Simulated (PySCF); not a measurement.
## `CCO[Si@H](N)CC`: 4 charge schemes on one density

Compound: C₄H₁₃NOSi.
Cartesian coordinates in Å at the PBE0-D3(BJ)/def2-SVP level; atoms count from 1:
```
atom  x, y, z in Å
C1     1.763   -1.344    0.817
C2     1.987   -0.149   -0.089
O3     0.971   -0.013   -1.048
Si4   -0.371    0.976   -0.895
N5     0.020    2.521   -0.244
C6    -1.670    0.218    0.229
C7    -2.066   -1.206   -0.154
H8     1.658   -2.263    0.221
H9     0.849   -1.224    1.419
H10    2.611   -1.474    1.508
H11    2.943   -0.268   -0.628
H12    2.075    0.775    0.514
H13   -0.856    1.080   -2.300
H14   -0.224    2.805    0.695
H15    0.602    3.202   -0.716
H16   -1.285    0.244    1.265
H17   -2.552    0.883    0.220
H18   -1.200   -1.884   -0.127
H19   -2.834   -1.616    0.521
H20   -2.473   -1.248   -1.177
```

Density: PBE0/pcSseg-1 (PySCF); schemes: Mulliken, IAO, Hirshfeld and ESP-fitted. The structure is a single PBE0-D3(BJ)/def2-SVP conformer in the gas phase; no vibrational or solvent corrections.

Question: Give the atomic charges in each scheme.

Answer: In e; atoms taken as equivalent share a row and are averaged (×n: the atom named and its like, n in all):

```tsv
atom	environment	Mulliken	IAO	Hirshfeld	ESP-fitted
C1	methyl carbon	-0.319	-0.419	-0.122	-0.461
C2	sp3 carbon bound to oxygen	+0.033	-0.036	+0.004	+0.490
O3	silyl ether oxygen	-0.646	-0.648	-0.237	-0.625
Si4	oxygen-bound silicon	+1.067	+1.207	+0.433	+0.992
N5	silicon-bound nitrogen	-0.666	-0.850	-0.315	-1.235
C6	sp3 carbon bound to silicon	-0.612	-0.568	-0.163	-0.265
C7	methyl carbon	-0.300	-0.399	-0.114	-0.259
H8/H9/H10	methyl hydrogen	+0.118	+0.137	+0.040	+0.114
H11	methylene hydrogen	+0.113	+0.135	+0.037	-0.020
H12	methylene hydrogen	+0.082	+0.111	+0.024	-0.049
H13	Si–H hydrogen	-0.135	-0.159	-0.091	-0.172
H14/H15	N–H hydrogen	+0.196	+0.265	+0.120	+0.440
H16	methylene hydrogen	+0.133	+0.133	+0.034	+0.088
H17	methylene hydrogen	+0.141	+0.145	+0.038	+0.069
H18/H19/H20	methyl hydrogen	+0.121	+0.136	+0.038	+0.075
```

Mean size of the charges over all atoms: ESP-fitted 0.309 e, IAO 0.308 e, Mulliken 0.268 e, Hirshfeld 0.104 e. Each set sums to the total charge, 0, to within 0.001 e. The ESP scheme fits charges at the nuclei, held to the total charge, to the electrostatic potential on points at 1.4 to 2.0 times the van der Waals radii.

Some averages cover members that differ in this geometry: H8/H9/H10, ESP-fitted +0.089 to +0.132; H14/H15, ESP-fitted +0.425 to +0.455 e.

Lowest charge. All schemes agree: Mulliken N5 (-0.666); IAO N5 (-0.850); Hirshfeld N5 (-0.315); ESP-fitted N5 (-1.235).

Highest charge. All schemes agree: Mulliken Si4 (+1.067); IAO Si4 (+1.207); Hirshfeld Si4 (+0.433); ESP-fitted Si4 (+0.992).

Question: How many electrons does the Hirshfeld scheme count on C6?

Answer: Z − q = 6 − (-0.163) = 6.163.

Question: How closely do the schemes follow one another over all atoms?

Answer: Correlation coefficient and root-mean-square difference: Mulliken with IAO 0.99, 0.068 e; IAO with Hirshfeld 0.99, 0.277 e; Mulliken with Hirshfeld 0.98, 0.229 e; Hirshfeld with ESP-fitted 0.93, 0.311 e; IAO with ESP-fitted 0.91, 0.189 e; Mulliken with ESP-fitted 0.89, 0.206 e.

The PBE0/pcSseg-1 NMR shielding run behind this (20 atoms in its input) took 23 s (wall time) on one thread of Arm Neoverse V2, with a peak memory of 0.95 GiB. The host was shared with other jobs, which can slow a run.
